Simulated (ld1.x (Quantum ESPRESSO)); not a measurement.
An odd input for ld1.x (Quantum ESPRESSO) 7.5 (bismuth)

Command:

```bash
ld1.x < Bi.in > Bi.out
```

Input:

```
&input
   title='Bi', zed=83., rel=2, dft='PBESOL', iswitch=3,
   config='[Xe] 4f14 5d10 6s2 6p3', rel_dist='average',
   nld=5, rlderiv=1.90, eminld=-4.0, emaxld=5.0, deld=0.02
 /
 &inputp
   pseudotype=2, tm=.true., lloc=-1, rcloc=1.55,
   nlcc=.false.,
   file_pseudopw='Bi.UPF', file_wfcaegen='ae.wfc', file_wfcncgen='nc.wfc', file_beta='beta', file_chi='chi'
 /
3
6S  1  0   2.00   0.30  1.55  1.55  0.0
6P  2  1   3.00   0.00  1.75  1.75  0.0
5D  3  2  10.00   0.00  1.15  1.15  0.0
 &test
   configts(1)='5d10 6s2 6p3'
 /
```

This is an input that runs to its end, with one change: an energy typed for the occupied state 6S. The unchanged file is no sound one. Note: ghost states, extra bound levels that the all-electron valence spectrum of the same l lacks: s at -97.3 eV, p3/2 at -21.6 eV, p1/2 at -12.7 eV. A true bound ghost makes a file unfit for plane-wave use.

Question: How does the run end?

Answer: The program refuses the input: "ld1_readin: unbound states must be empty".

```
Program LD1 v.7.5

 %%%%%%%%%%%%%%%%%%%%%%%%%%%%%%%%%%%%%%%%%%%%%%%%%%%%%%%%%%%%%%%%%%%%%%%%%%%%%%
     Error in routine ld1_readin (1):
     unbound states must be empty
 %%%%%%%%%%%%%%%%%%%%%%%%%%%%%%%%%%%%%%%%%%%%%%%%%%%%%%%%%%%%%%%%%%%%%%%%%%%%%%

     stopping ...
```
